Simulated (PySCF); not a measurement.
How do the members of this family differ from one of them?

PySCF, PBE0/def2-SVPD, density fitting, gas phase; each molecule at its own PBE0-D3(BJ)/def2-SVP geometry, one conformer. Singlet excitations by full TDDFT with frozen cores, triplets by Tamm–Dancoff TDDFT and ionisation energies by ΔSCF, from the lowest of the holes tried. 

Torsions of the conformers computed, which needn't be the lowest (atom-mapped SMILES):
- `[CH3:1][O:2][SiH2:3][PH:4][SiH3:5]`: C1–O2–Si3–P4 -178°, O2–Si3–P4–Si5 -173°
- `[SiH3:1][PH:2][SiH2:3][c:4]1[cH:5][cH:6][cH:7][s:8]1`: Si1–P2–Si3–C4 -57°, P2–Si3–C4–C5 -60°
- `[F:1][CH:2]([F:3])[SiH2:4][PH:5][SiH3:6]`: F1–C2–Si4–P5 60°, C2–Si4–P5–Si6 -70°
- `[CH3:1][C:2](=[S:3])[SiH2:4][PH:5][SiH3:6]`: C1–C2–Si4–P5 160°, C2–Si4–P5–Si6 73°
- `[O:1]=[CH:2][O:3][SiH2:4][PH:5][SiH3:6]`: O1–C2–O3–Si4 1°, C2–O3–Si4–P5 -57°, O3–Si4–P5–Si6 94°
- `[SiH3:1][NH:2][SiH2:3][PH:4][SiH3:5]`: Si1–N2–Si3–P4 -130°, N2–Si3–P4–Si5 -176°

Reference: `CO[SiH2]P[SiH3]`, with HOMO energy -7.49 eV, LUMO energy -0.14 eV, lowest singlet excitation 6.10 eV, lowest triplet excitation 5.43 eV, mean polarisability 102.5 au, dipole moment 1.40 D and vertical ionisation energy 9.35 eV.

Changes against it:

| molecule | Δ HOMO energy (eV) | Δ LUMO energy (eV) | Δ lowest singlet excitation (eV) | Δ lowest triplet excitation (eV) | Δ mean polarisability (au) | Δ dipole moment (D) | Δ vertical ionisation energy (eV) |
| --- | --- | --- | --- | --- | --- | --- | --- |
| CC(=S)[SiH2]P[SiH3] | +0.87 | -2.54 | -3.89 | -3.75 | +28.7 | +1.01 | -0.92 |
| O=CO[SiH2]P[SiH3] | -0.03 | -0.48 | -0.31 | -0.17 | -1.4 | -0.05 | +0.03 |
| [SiH3]N[SiH2]P[SiH3] | +0.23 | -0.18 | -0.35 | -0.14 | +20.0 | -1.02 | -0.47 |

Rows whose labels were lost:

```csv
row,Δ HOMO energy (eV),Δ LUMO energy (eV),Δ lowest singlet excitation (eV),Δ lowest triplet excitation (eV),Δ mean polarisability (au),Δ dipole moment (D),Δ vertical ionisation energy (eV)
P,-0.16,-0.22,-0.14,-0.13,-3.5,+0.12,+0.17
Q,+0.50,-0.87,-0.85,-1.83,+43.9,-0.48,-0.82
```

Task: Which row belongs to which of `[SiH3]P[SiH2]c1cccs1` and `FC(F)[SiH2]P[SiH3]`?

Result: P = `FC(F)[SiH2]P[SiH3]` and Q = `[SiH3]P[SiH2]c1cccs1`. P and Q are told apart most clearly by the mean polarisability (-3.5 against +43.9 au); P comes close to the labelled row of `O=CO[SiH2]P[SiH3]` in every column.

Time and hardware: 6 timed runs behind this (TDDFT PBE0/def2-SVPD; inputs of 13 to 17 atoms) took 86 s to 11 min of wall time each (median 2.5 min), on one thread of various Arm Neoverse processors. The hosts were shared, so the times are rough.
